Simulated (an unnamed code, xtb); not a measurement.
One start relaxed at several levels (xtb for GFN2-xTB, else the unnamed code in def2-TZVP; the unnamed code runs restricted): GeH(CH3)3, start shape: trigonal monopyramidal, H at the apex.

```xyz
14

Ge    -0.0332    -0.0704    -0.0741
H      0.4315     0.9147     0.9627
C     -0.1362     1.3655    -1.3920
H      0.1621     2.3063    -0.9293
H      0.5308     1.1435    -2.2250
H     -1.1591     1.4501    -1.7589
C     -1.5868    -0.4971     1.0277
H     -2.1939    -1.2497     0.5246
H     -1.2545    -0.8837     1.9911
H     -2.1808     0.4034     1.1834
C      1.6234    -1.0795     0.1422
H      1.6147    -1.9407    -0.5259
H      2.4728    -0.4409    -0.1002
H      1.7092    -1.4214     1.1736
```
Charge 0, spin multiplicity 1.

The start has about Cs symmetry, which a relaxation tends to keep; saddle points are then followed down their imaginary modes, and whether a run stops on one can hang on numerical noise. Bonds are judged by distance (1.2 times the sum of covalent radii, 1.32 for bridging hydrogen, 1.5 where pieces are held stiffly; atoms across a flat four-ring of two O, N, S or halogen bridges, and doubly bridged s-block atoms, are not joined).

```
level              first stationary point  lowering from it (kcal/mol)          final structure  point group  C–Ge bonds (Å)   C–H bonds (Å)  Ge–H bonds (Å)  lowest mode (cm⁻¹)  rough cost (core-s, shared machine)
----------  -----------------------------  ---------------------------  -----------------------  -----------  --------------  --------------  --------------  ------------------  -----------------------------------
GFN2-xTB    first-order saddle, 116i cm⁻¹                          0.8  same bonds, tetrahedral          C3v  1.977 to 1.978  1.086 to 1.087           1.517                 109                                    -
PBE-D3(BJ)  first-order saddle, 124i cm⁻¹                          0.9  same bonds, tetrahedral          C3v  1.971 to 1.972  1.098 to 1.099           1.558                 119                                  300
```
